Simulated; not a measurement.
The pair A = H2 (SMILES [H][H]) (first 2 atoms), B = C3H6O (SMILES CC(C)=O); geometry from B3LYP-D3(BJ)/def2-TZVP.
(charge 0, multiplicity 1):
```xyz
12

H     -0.3482    -0.2317    -0.3703
H     -0.2552    -0.4321     0.3424
C      0.4779    -0.2766     5.1418
C      0.2883     0.0225     3.6715
C      0.3503     1.4782     3.2671
O      0.0969    -0.8574     2.8640
H      1.4693     0.0527     5.4638
H     -0.2495     0.2783     5.7394
H      0.3699    -1.3432     5.3235
H      0.2522     1.5743     2.1887
H     -0.4518     2.0345     3.7593
H      1.2921     1.9242     3.5962
```

Cores are frozen in the correlated methods. MP2 and its Hartree–Fock in aug-cc-pVTZ are density fitted.

Run with an electronic-structure code (Gaussian basis) for Hartree–Fock, density functionals and correlated methods. Each number belongs to the level named beside it.

The counterpoise-corrected interaction energy is E(AB) − E(A in the pair's basis) − E(B in the pair's basis). Total energies (hartree):

| level | AB | A in the pair's basis | B in the pair's basis |
|---|---|---|---|
| HF/aug-cc-pVDZ | -193.1179703 | -1.1288635 | -191.9889791 |
| MP2/aug-cc-pVDZ | -193.7726585 | -1.1563734 | -192.6153406 |
| HF/aug-cc-pVTZ | -193.1696954 | -1.1329835 | -192.0365452 |
| MP2/aug-cc-pVTZ | -193.9560886 | -1.1650247 | -192.7898945 |
| CCSD(T)/aug-cc-pVDZ | -193.8435828 | -1.1649416 | -192.6776521 |

Q: Work out the counterpoise-corrected interaction energy at the basis-set limit: extrapolate the MP2 correlation part as X⁻³, take Hartree–Fock from the larger set, and add the CCSD(T) − MP2 difference of aug-cc-pVDZ.

A: 
1. Differences (1 hartree = 627.509 kcal/mol): HF/aug-cc-pVDZ -0.080; MP2/aug-cc-pVDZ -0.593; HF/aug-cc-pVTZ -0.105; MP2/aug-cc-pVTZ -0.734; CCSD(T)/aug-cc-pVDZ -0.621.
2. Correlation parts, MP2 less HF: -0.513 in aug-cc-pVDZ (X = 2), -0.629 in aug-cc-pVTZ (X = 3).
3. Limit (3³·(-0.629) − 2³·(-0.513))/(3³ − 2³) = -0.678; with HF/aug-cc-pVTZ it gives -0.783.
4. CCSD(T) less MP2 in aug-cc-pVDZ: -0.028.
Result: -0.81 kcal/mol, against -0.59 at MP2/aug-cc-pVDZ. It is an estimate of this method's limit, not of the exact value.

The program is a quantum-chemistry and plane-wave code.
